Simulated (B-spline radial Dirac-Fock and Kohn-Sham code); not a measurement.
Bh⁷²⁺: scattering cross sections and density moments

System: Bh⁷²⁺, [Ar] 3d10 4s2 4p5 (predicted ground configuration).

Input file task.json (cfg lists n, l and occupation; rrms is the nuclear radius in fm):

```json
{"items": [{
  "Z": 107,
  "q": 72,
  "cfg": [[1, 0, 2], [2, 0, 2], [2, 1, 6], [3, 0, 2], [3, 1, 6], [3, 2, 10], [4, 0, 2], [4, 1, 5]],
  "A": 270,
  "rrms": 5.9733,
  "do": ["scatter"],
  "s": [0.0, 0.05, 0.1, 0.15, 0.2, 0.25, 0.3, 0.35, 0.4, 0.45, 0.5, 0.6, 0.7, 0.8, 0.9, 1.0, 1.1, 1.2, 1.4, 1.6, 1.8, 2.0, 2.5, 3.0, 3.5, 4.0, 5.0, 6.0],
  "pz": [0, 0.1, 0.2, 0.3, 0.4, 0.5, 0.6, 0.8, 1.0, 1.2, 1.4, 1.6, 1.8, 2.0, 2.5, 3.0, 4.0, 5.0, 7.0, 10.0, 15.0, 20.0, 30.0, 40.0, 60.0, 100.0],
  "hv_scatter": [1000, 2000, 8047.8, 20000, 30000, 100000, 200000, 1000000]
}]}
```

Run with: `python xray_run.py task.json out`

Model: Dirac-Fock orbitals of the configuration average with a finite nucleus. Program: a radial finite-basis atomic code.

- Sum of ⟨r⟩: 4.100 bohr
- Sum of ⟨r²⟩: 0.7500 bohr²
- Sum of ⟨1/r⟩: 878.57 per bohr
- Langevin diamagnetic susceptibility: -0.594 × 10⁻⁶ cm³/mol
- Lamb shielding (α²/3)Σ⟨1/r⟩: 15590 ppm

Coherent scattering is the Thomson cross section weighted by f₀², without anomalous dispersion; incoherent scattering is Klein-Nishina weighted by S. The Lamb formula is the non-relativistic shielding expression. Electron correlation is left out. A dash stands where the photon energy is too low for the impulse approximation behind that column.

```
hν (keV)  coherent (b)  incoherent (b)  incoherent per electron (b)
       1         814.1               –                            –
       2         811.6               –                            –
  8.0478         764.1               –                            –
      20         579.7               –                            –
      30         433.5           4.815                        0.138
     100         98.25           10.13                        0.290
     200         33.11           10.96                        0.313
    1000         1.871           7.094                        0.203
```

Incoherent scattering overtakes coherent scattering between 200 and 1000 keV.

Values without a named source are computed, but for edge energies of neutral atoms, which are taken from tables.
